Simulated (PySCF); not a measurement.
**Computed structure and properties of Yb(CN)3**

System: Yb(CN)3 (singlet in the valence; each metal's 4f electrons, 13 of them, lie in its core potential, out of spins and levels); start: template (D3h). Method: PySCF 2.14.0, RKS BP86, Yb lcecp-1-SVP with ECP59, C def2-SVP, N def2-SVP; non-relativistic Hamiltonian with scalar-relativistic core potentials where named; density fitting; no spin-orbit coupling.

Input of the relaxation:

```python
mol = gto.M(atom='''
Yb     0.00000     0.00000    -0.00000
C      2.39161    -0.00001    -0.00000
N      3.56164    -0.00001    -0.00000
C     -1.19580     2.07120     0.00000
N     -1.78081     3.08447     0.00000
C     -1.19581    -2.07119     0.00000
N     -1.78083    -3.08446     0.00000''',
    basis={'Yb': 'lcecp-1-SVP', 'C': 'def2-SVP', 'N': 'def2-SVP'},
    ecp={'Yb': 'lcecp-1-SVP'},
    charge=0, spin=0)
mf = dft.RKS(mol, xc='B88,P86')
mf.grids.atom_grid = (50, 194)  # f atoms: unpruned, at least (60, 302)
mf = mf.density_fit()  # fitting sets: Yb AutoAux, C def2-universal-JKFIT, N def2-universal-JKFIT
mf.conv_tol = 1e-08; mf.max_cycle = 55
mf.kernel(dm0)  # dm0: converged density of the start geometry
# quasi-Newton relaxation in Cartesian coordinates to a largest gradient under 0.00045 Eh/bohr, steps kept in the point group
```

Run from Python with OMP_NUM_THREADS=2; the lines above give its settings. Where DIIS fails, smearing, a level shift and second-order steps follow.
It took 22 s on 2 threads of Arm Neoverse V2, with other jobs on the host, from the converged density of the start.

Course of the relaxation:

```json
{"step": "0", "energy above end (eV)": "0.1533", "largest force component within the symmetry (eV/Å)": "2.135"}
{"step": "1", "energy above end (eV)": "0.0639", "largest force component within the symmetry (eV/Å)": "1.374"}
{"step": "2", "energy above end (eV)": "0.0044", "largest force component within the symmetry (eV/Å)": "0.367"}
{"step": "3", "energy above end (eV)": "0.0000", "largest force component within the symmetry (eV/Å)": "0.016"}
{"step": "4", "energy above end (eV)": "0.0000", "largest force component within the symmetry (eV/Å)": "0.001"}
```

Relaxed geometry (D3h):

```xyz
7

Yb    0.0000    0.0000    0.0000
C     2.3011    0.0000    0.0000
N     3.4821    0.0000    0.0000
C    -1.1506    1.9929    0.0000
N    -1.7410    3.0156    0.0000
C    -1.1506   -1.9928    0.0000
N    -1.7410   -3.0155    0.0000
```

| contact | Å |
| --- | --- |
| Yb1–C2 (CN) | 2.301 |
| Yb1–C4 (CN) | 2.301 |
| Yb1–C6 (CN) | 2.301 |

On the finer grid (75, 302):

```json
{
 "HOMO": "-8.37 eV",
 "LUMO": "-4.37 eV",
 "Dipole about the centre of mass": "0.00 D",
 "Set of Mulliken populations of Yb1 outside the core potential": "s 2.42, p 6.29, d 1.08, f 0.02",
 "D3(BJ) dispersion energy (not in the energies)": "-0.324 eV"
}
```

```json
{"atom": "Yb1", "Mulliken (e)": "1.19", "Löwdin (e)": "0.73", "spin (e)": "0.00"}
{"atom": "C2", "Mulliken (e)": "-0.36", "Löwdin (e)": "-0.25", "spin (e)": "0.00"}
{"atom": "N3", "Mulliken (e)": "-0.04", "Löwdin (e)": "0.00", "spin (e)": "0.00"}
{"atom": "C4", "Mulliken (e)": "-0.36", "Löwdin (e)": "-0.25", "spin (e)": "0.00"}
{"atom": "N5", "Mulliken (e)": "-0.04", "Löwdin (e)": "0.00", "spin (e)": "0.00"}
{"atom": "C6", "Mulliken (e)": "-0.36", "Löwdin (e)": "-0.25", "spin (e)": "0.00"}
{"atom": "N7", "Mulliken (e)": "-0.04", "Löwdin (e)": "0.00", "spin (e)": "0.00"}
```

The 4f levels lie in the core potential and are missing. Their spin isn't counted.

On the grid (50, 194), as all that follows. Harmonic modes: a minimum within the noise of the softest modes; lowest -7 cm⁻¹ (negative: unstable), highest 2168 cm⁻¹, zero-point energy 0.535 eV.

Taking off one CN (charge -1, singlet; the rest: singlet) in vacuum, both parts rigid, costs 9.08 eV; the small basis without counterpoise inflates it. Most of it is the attraction of opposite charges; other ways to part are cheaper, and one spin state was tried for the rest.

Rigid scan of CN along the line from its metal:

| distance to C2 (Å) | energy (eV) |
| --- | --- |
| 2.00 | 0.732 |
| 2.10 | 0.286 |
| 2.20 | 0.063 |
| 2.30 | 0.000 |
| 2.40 | 0.049 |
| 2.50 | 0.176 |
| 2.70 | 0.566 |
| 3.00 | 1.277 |
| 3.40 | 2.181 |
| 3.90 | 3.059 |

One start shape was tried, so this needn't be the lowest isomer.

An lcecp potential fixes the number of 4f electrons, so in runs with it no electron can move into or out of that shell.
